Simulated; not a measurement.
The numbers below are computed, except where a source is named.
Correlation energies from several functionals, in hartree. Species: Ba [Xe] 6s2; Ac3+ [Rn]; Ir15+ [Kr] 4d10 4f14 5s2. Code: a radial shooting solver on a logarithmic mesh with Libxc functionals. Model: non-relativistic Kohn-Sham, PBE, spin-polarised, spherical densities, point nucleus. Every spin shell is full or empty, so the densities are truly spherical. Functionals are evaluated on that one density, not self-consistently.

functional       Ba     Ac3+    Ir15+
PW92        -5.3562  -9.1867  -7.0005
PZ          -5.3572  -9.1979  -7.0107
Wigner      -2.9696  -4.6735  -3.4152
Chachiyo    -5.2879  -9.0911  -6.9353
PBEsol      -3.4026  -6.0658  -4.4485
LYP         -2.8321  -4.7394  -3.5206
PW91        -3.2492  -5.8217  -4.2930
AM05        -4.9953  -8.6727  -6.5952
OP (B88)    -2.7457  -4.6595  -3.4740
revTPSS     -3.0496  -5.4665  -3.9930
SCAN        -3.0165  -5.4476  -3.9908

Cost: 3 timed runs behind this needed 0.26 to 0.34 s of wall time each, on one thread (processor not recorded).
